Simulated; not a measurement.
Results of a calculation; reference values are marked as such.
All-electron atom: the californium ion Cf9+ in [Hg] 5f7 6p2 (the NIST ground configuration). Code: a radial shooting solver on a logarithmic mesh with Libxc functionals. Model: scalar-relativistic Kohn-Sham, PBE, spin-polarised, spherical densities, point nucleus; open shells are filled with parallel spins first (spin-orbit coupling, left out, can overturn this in heavy ions).

X-ray form factor f0, the Fourier transform of the density (f0(0) = 89):

sin(theta)/lambda (1/angstrom)  f0 (electrons)
0.05                                    88.455
0.1                                     86.872
0.15                                    84.395
0.2                                     81.236
0.25                                    77.630
0.3                                     73.805
0.4                                     66.213
0.5                                     59.394
0.6                                     53.613
0.8                                     44.721
1                                       38.235
1.25                                    32.029
1.5                                     27.002
2                                       19.530

Cost: the run behind this took 0.43 s of wall time on one thread (processor not recorded).
